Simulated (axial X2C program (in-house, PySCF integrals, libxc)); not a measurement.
Worked dissociation energy of MoAt: LDA, 2c

Calculated with an in-house all-electron X2C program for linear molecules (integrals from PySCF). Two-component (2c) means X2C with spin–orbit coupling and atomic mean-field two-electron Coulomb and Gaunt terms; the speed of light was multiplied by 2, so these are model numbers, not those of the real molecule. Basis: At dyall-v2z [9s11p9d5f], Mo dyall-v2z [9s9p7d2f] (cores contracted in-house); Gaussian nuclei, density fitting, unrestricted open shells. Masses: At 209.987 u, Mo 97.905 u.

Molecular state: Ω = 5/2 (⟨Sz⟩ = 2.50, ⟨Lz⟩ = 0.00 at LDA).

```
E(At) (2M_J = 3) : -21602.698279 hartree
E(Mo) (2M_J = 6) : -3989.746372 hartree
E(MoAt) at Re    : -25592.554536 hartree
ωe               : 194.6 cm⁻¹
ωexe             : 0.424 cm⁻¹
```

Question: Work out De and D0.

Answer: De = -21602.698279 + (-3989.746372) − (-25592.554536) = 0.10988 hartree = 2.990 eV. The zero-point energy is ωe/2 − ωexe/4 = 97 cm⁻¹ = 0.012 eV, so D0 = 2.978 eV.

The state is one determinant whose occupation by symmetry is held fixed; it was picked as the lowest of a PBE0 search that is not exhaustive. Dissociation energies refer to the lowest single-determinant-based atoms at the same level and basis. Density functionals use the spin component along the axis (collinear). The functionals have no current-density term, which raises determinants with orbital currents, atoms included. With several unpaired electrons one determinant need not be a pure state. This is the top spin component of a Σ state; components of lower Ω are not single determinants and can lie lower.

LDA overbinds, often by about an eV.

Each atomic determinant is the lowest at this level and need not be a pure J level. Totals compare only within one Hamiltonian and basis.

The run behind this (2 atoms in its input) took 6.8 s of wall time on one thread of Arm Neoverse N1. The host was shared, so the time is rough.
